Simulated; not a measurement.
Born–Oppenheimer molecular dynamics of C$_{4}$H$_{12}$FGa (18 atoms, charge 0, multiplicity 1). It starts at the highest image of a converged band, a first-order saddle point between two minima.

Level of theory: RKS PBE/def2-SVP.

| Quantity | Value |
| --- | --- |
| ensemble | NVE (velocity Verlet) |
| time step | 0.5 fs |
| steps asked | 200 |
| starting velocities drawn for | 300 K |
| seed | 11437 |

First frame:

```xyz
18
Properties=species:S:1:pos:R:3
Ga 0.072 0.089 -0.339
H -0.066 0.594 1.381
C 1.933 0.385 -0.953
H 2.149 -0.418 -1.692
H 1.959 1.336 -1.529
C 2.969 0.386 0.177
H 4.003 0.515 -0.207
H 2.783 1.206 0.901
H 2.945 -0.562 0.752
C -1.738 0.065 -1.147
H -2.355 -0.599 -0.504
H -2.154 1.087 -1.008
C -1.809 -0.361 -2.619
H -2.851 -0.342 -3.005
H -1.211 0.305 -3.277
H -1.429 -1.392 -2.773
F 0.197 -1.518 0.994
H 0.053 -0.461 1.468
```

Problem. What does the run give?

Solution. All steps were run.

| Property | Result |
| --- | --- |
| steps done | 200 |
| time covered | 100 fs |
| mean temperature over the second half | 193 K |
| spread of the potential energy over the second half | 2.5 meV per atom |
| mean potential energy of the second half above the start | 12.4 meV per atom |

The conserved energy stayed within 0.13 meV per atom of its start (net change 0.066 meV per atom), so the integration is sound. A run of 0.1 ps of so small a system gives no equilibrium averages. The orbitals stay closed-shell, which can raise the energy where a bond breaks towards radicals; this wasn't checked here.

Problem. What happens to the structure?

Solution. The step under study would form Ga1–F17, H2–H18 and break Ga1–H2, F17–H18. These pairs go: Ga1–F17 2.09 → 2.68 Å, H2–H18 1.06 → 1.52 Å, Ga1–H2 1.80 → 1.64 Å, F17–H18 1.17 → 0.97 Å. In the last frame they stand as before the step (other bonds may differ from the relaxed reactants and products). Also parted: Ga1–H18 1.89 → 2.24 Å. It ends as C4H11Ga + FH. Pairs count as bonded within 1.25 times the sum of covalent radii (0.12 Å more for H–H). The details hang on the random start.

Problem. How do temperature and energy run in time?

Solution. 
| time (fs) | T (K) | potential energy less start (eV) | conserved less start (meV/atom) |
| --- | --- | --- | --- |
| 0.0 | 300 | 0.000 | 0.00 |
| 5.0 | 157 | 0.296 | 0.06 |
| 10.0 | 119 | 0.376 | 0.07 |
| 15.0 | 142 | 0.329 | 0.09 |
| 20.0 | 129 | 0.356 | 0.12 |
| 25.0 | 153 | 0.307 | 0.10 |
| 30.0 | 182 | 0.246 | 0.09 |
| 35.0 | 217 | 0.173 | 0.06 |
| 40.0 | 161 | 0.288 | 0.05 |
| 45.0 | 142 | 0.328 | 0.05 |
| 50.0 | 200 | 0.208 | 0.04 |
| 55.0 | 212 | 0.182 | 0.06 |
| 60.0 | 213 | 0.182 | 0.09 |
| 65.0 | 198 | 0.213 | 0.10 |
| 70.0 | 211 | 0.186 | 0.08 |
| 75.0 | 159 | 0.294 | 0.08 |
| 80.0 | 169 | 0.271 | 0.07 |
| 85.0 | 209 | 0.190 | 0.04 |
| 90.0 | 196 | 0.215 | 0.05 |
| 95.0 | 189 | 0.231 | 0.06 |
| 100.0 | 165 | 0.281 | 0.07 |

Time of the run: 8 min on 4 threads of Intel(R) Xeon(R) Platinum 8259CL CPU @ 2.50GHz (Skylake/Cascade Lake), on a shared host, peak memory 0.29 GiB.
